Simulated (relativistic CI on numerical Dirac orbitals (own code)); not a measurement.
# Level scheme of No XI

Calculated at this level of theory: Dirac-Coulomb-Breit CI, orbitals from a KLI potential per configuration, model QED, unscaled Slater integrals (own radial code, finite nucleus).

CI space (outside the closed core [Xe] 4f14 5d10 6p6): 5f6 6s2, 5f8, 5f7 6s, 5f5 6s2 7s, 5f4 6s2 7s2, 5f5 6s2 8s, 5f6 7s2. Levels of other configurations are missing.

The lowest level is 5f6 6s2 5D_0, with 44 % of that term; Hund's rules for 5f6 6s2 give 7F with J = 0, of which the calculation keeps J, while another term leads.

```csv
No.,Configuration,Term,J,E (eV),%,jj configuration (%)
1,5f6 6s2,5D,0,0.0000,44,5f5/2^6 (82)
2,5f6 6s2,7F,1,1.4640,50,5f5/2^5 5f7/2 (82)
3,5f6 6s2,7F,2,2.5953,67,5f5/2^4 5f7/2^2 (56)
4,5f6 6s2,7F,3,3.4155,72,5f5/2^4 5f7/2^2 (45)
5,5f6 6s2,7F,4,4.0358,69,5f5/2^4 5f7/2^2 (41)
6,5f6 6s2,7F,0,4.2859,59,5f5/2^4 5f7/2^2 (64)
7,5f6 6s2,7F,6,4.3061,28,5f5/2^5 5f7/2 (62)
8,5f6 6s2,7F,5,4.4464,59,5f5/2^4 5f7/2^2 (41)
9,5f6 6s2,5L,6,5.6935,29,5f5/2^4 5f7/2^2 (53)
10,5f6 6s2,7F,1,5.7916,37,5f5/2^4 5f7/2^2 (45)
11,5f6 6s2,3F,2,6.3296,32,5f5/2^5 5f7/2 (50)
12,5f6 6s2,3G,3,6.6567,24,5f5/2^5 5f7/2 (53)
13,5f6 6s2,3I,5,7.0181,19,5f5/2^4 5f7/2^2 (45)
14,5f6 6s2,5L,7,7.0210,48,5f5/2^4 5f7/2^2 (90)
15,5f6 6s2,5D,2,7.0400,54,5f5/2^4 5f7/2^2 (60)
16,5f6 6s2,5H,4,7.0756,20,5f5/2^5 5f7/2 (46)
17,5f6 6s2,5L,6,7.7018,28,5f5/2^3 5f7/2^3 (42)
18,5f6 6s2,5D,3,7.8458,30,5f5/2^4 5f7/2^2 (62)
19,5f6 6s2,5L,8,7.8821,51,5f5/2^4 5f7/2^2 (68)
20,5f6 6s2,3M,10,7.9965,34,5f5/2^4 5f7/2^2 (85)
21,5f6 6s2,5G,4,8.0332,27,5f5/2^4 5f7/2^2 (55)
22,5f6 6s2,5G,5,8.1080,16,5f5/2^4 5f7/2^2 (54)
23,5f6 6s2,5G,2,8.2863,35,5f5/2^4 5f7/2^2 (61)
24,5f6 6s2,5L,9,8.4044,55,5f5/2^4 5f7/2^2 (56)
25,5f6 6s2,5D,0,8.6694,62,5f5/2^3 5f7/2^3 (52)
26,5f6 6s2,5D,3,8.6852,28,5f5/2^4 5f7/2^2 (46)
27,5f6 6s2,5H,7,8.7671,31,5f5/2^3 5f7/2^3 (59)
28,5f6 6s2,5H,4,8.7761,26,5f5/2^4 5f7/2^2 (78)
29,5f6 6s2,5K,6,8.9238,27,5f5/2^4 5f7/2^2 (67)
30,5f6 6s2,5I,5,8.9309,30,5f5/2^4 5f7/2^2 (75)
31,5f6 6s2,5G,3,9.0531,28,5f5/2^3 5f7/2^3 (59)
32,5f6 6s2,5G,4,9.1302,27,5f5/2^4 5f7/2^2 (56)
33,5f6 6s2,5K,5,9.1938,35,5f5/2^4 5f7/2^2 (48)
34,5f6 6s2,5F,1,9.2945,52,5f5/2^3 5f7/2^3 (54)
35,5f6 6s2,5I,6,9.4986,25,5f5/2^4 5f7/2^2 (77)
36,5f6 6s2,5K,8,9.5164,22,5f5/2^4 5f7/2^2 (68)
37,5f6 6s2,5G,2,9.7436,53,5f5/2^4 5f7/2^2 (45)
38,5f6 6s2,5K,7,9.7758,30,5f5/2^4 5f7/2^2 (58)
39,5f6 6s2,3F,4,9.8188,31,5f5/2^3 5f7/2^3 (45)
40,5f6 6s2,3I,6,9.8487,20,5f5/2^4 5f7/2^2 (55)
41,5f6 6s2,5I,8,9.8704,46,5f5/2^3 5f7/2^3 (53)
42,5f6 6s2,5P,2,9.9851,23,5f5/2^4 5f7/2^2 (56)
43,5f6 6s2,3O,10,10.0744,44,5f5/2^3 5f7/2^3 (82)
44,5f6 6s2,5H,3,10.0977,29,5f5/2^3 5f7/2^3 (55)
45,5f6 6s2,5H,5,10.2625,34,5f5/2^3 5f7/2^3 (66)
46,5f6 6s2,5P,3,10.3919,20,5f5/2^4 5f7/2^2 (50)
47,5f6 6s2,5H,4,10.5587,27,5f5/2^3 5f7/2^3 (54)
48,5f6 6s2,5H,6,10.6026,30,5f5/2^3 5f7/2^3 (59)
49,5f6 6s2,5F,5,10.6861,28,5f5/2^3 5f7/2^3 (58)
50,5f6 6s2,5G,6,10.6883,30,5f5/2^3 5f7/2^3 (55)
51,5f6 6s2,3P,1,10.7027,46,5f5/2^3 5f7/2^3 (64)
52,5f6 6s2,3N,9,10.7175,40,5f5/2^3 5f7/2^3 (54)
53,5f6 6s2,3M,8,10.8662,42,5f5/2^3 5f7/2^3 (75)
54,5f6 6s2,5K,7,11.0280,25,5f5/2^3 5f7/2^3 (70)
55,5f6 6s2,3O,11,11.1023,69,5f5/2^3 5f7/2^3 (99)
56,5f6 6s2,5G,5,11.1503,30,5f5/2^3 5f7/2^3 (73)
57,5f6 6s2,5P,1,11.1639,39,5f5/2^3 5f7/2^3 (88)
58,5f6 6s2,5D,4,11.1755,43,5f5/2^4 5f7/2^2 (46)
59,5f6 6s2,5H,7,11.3718,25,5f5/2^3 5f7/2^3 (59)
60,5f6 6s2,3O,12,11.4040,62,5f5/2^3 5f7/2^3 (96)
61,5f6 6s2,5H,3,11.4529,24,5f5/2^3 5f7/2^3 (54)
62,5f6 6s2,5K,9,11.4620,49,5f5/2^3 5f7/2^3 (91)
63,5f6 6s2,3H,4,11.5938,36,5f5/2^3 5f7/2^3 (52)
64,5f6 6s2,3H,4,11.8094,24,5f5/2^3 5f7/2^3 (43)
65,5f6 6s2,3K,6,11.8214,38,5f5/2^3 5f7/2^3 (62)
66,5f6 6s2,3K,7,11.8446,40,5f5/2^3 5f7/2^3 (69)
67,5f6 6s2,5D,2,11.9203,24,5f5/2^3 5f7/2^3 (54)
68,5f6 6s2,3I,5,11.9782,27,5f5/2^3 5f7/2^3 (59)
69,5f6 6s2,3M,8,11.9875,54,5f5/2^3 5f7/2^3 (84)
70,5f6 6s2,5D,0,12.0834,57,5f5/2^4 5f7/2^2 (49)
```

Energies count from the lowest computed level. Filled j subshells are mostly left out of the jj labels.

The mean weight of the leading LS term, summed over parents, in these 70 levels is 37 %, and that of the leading jj configuration (from the same eigenvectors) 61 %, so jj coupling describes them better and the LS labels are nominal.

At this charge energies of transitions that change n are usually good to better than 1 %, and those within a shell (Δn = 0) to a few per cent. Terms inside the open d or f shell come out 10 to 20 % too wide with unscaled integrals. Levels and lines within the n = 5 or 6 shells can be off by up to 10 % or somewhat more, and those that change n by about 2 %, since core polarisation is missing.

LS names give the leading component of a level, which can be under half, so a name can repeat, a term be missing and a line seem to break the LS rules.

Time and hardware: the run behind this needed 1.5 s of wall time on one thread (processor not recorded).
